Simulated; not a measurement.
Isolated molecules relaxed with PBE0-D4/def2-TZVP; ΔE leaves out vibrations. CCSD(T)/CBS is the MP2 limit (def2-TZVPP, def2-QZVPP) plus CCSD(T) − MP2 in def2-TZVPP, frozen cores. This one scheme is used for every species. DFT in def2-TZVPP. def2 core potentials past Kr. For In outer-core shells are correlated without core-valence functions, which leaves a few kJ/mol of doubt a bond. One conformer a species, not always the lowest.

Consider the ligand exchange at the In–S bond: `C[S][In]([Cl])[Cl]` + H–F → `[F][In]([Cl])[Cl]` + CH₃SH.

```json
{"level": "B97M-V", "ΔE (eV)": "0.33"}
{"level": "BLYP", "ΔE (eV)": "0.25"}
```

Question: What does CCSD(T)/CBS give? (Best estimate.)

Answer: Computed: +0.50 eV. The listed levels differ from it by -0.17, -0.25 eV.

Largest T1 diagnostic among the species: 0.014.

In def2-TZVPP, CCSD(T) changes the Hartree–Fock value by +0.22 eV (the triples alone add +0.03 eV) and MP2 changes it by +0.31 eV. Leaving LDA and LC-ωPBE aside and taking each functional with its dispersion term where it has one, the values, not all of them listed here, spread over 0.19 eV, from B97M-V to HSE06-D4. LDA lies +0.15 eV from PBE without D4. From r2SCAN to r2SCAN0 (25 % exact exchange), in def2-TZVPP and without D4, ΔE moves by +0.06 eV.

CCSD(T)/CBS has its own doubt, a few kJ/mol and more with outer-core shells, so smaller differences from it don't rank the levels.

Wall-clock times of runs on species here (2 to 8 atoms): PBE0-D4/def2-TZVPP single point (4 runs), 0.15 to 4.4 s each; B97M-V/def2-TZVPP single point (4 runs), 0.45 to 12 s each; CCSD(T)/def2-QZVPP single point (2 runs), 0.75 to 14 s each; PBE0-D4/def2-TZVP vibrational analysis (4 runs), 1.2 s to 2.8 min each. They ran on 2 to 4 threads of Arm Neoverse V2 or Intel Xeon 6975P-C (where recorded). Some hosts were shared, and the program was a development build.
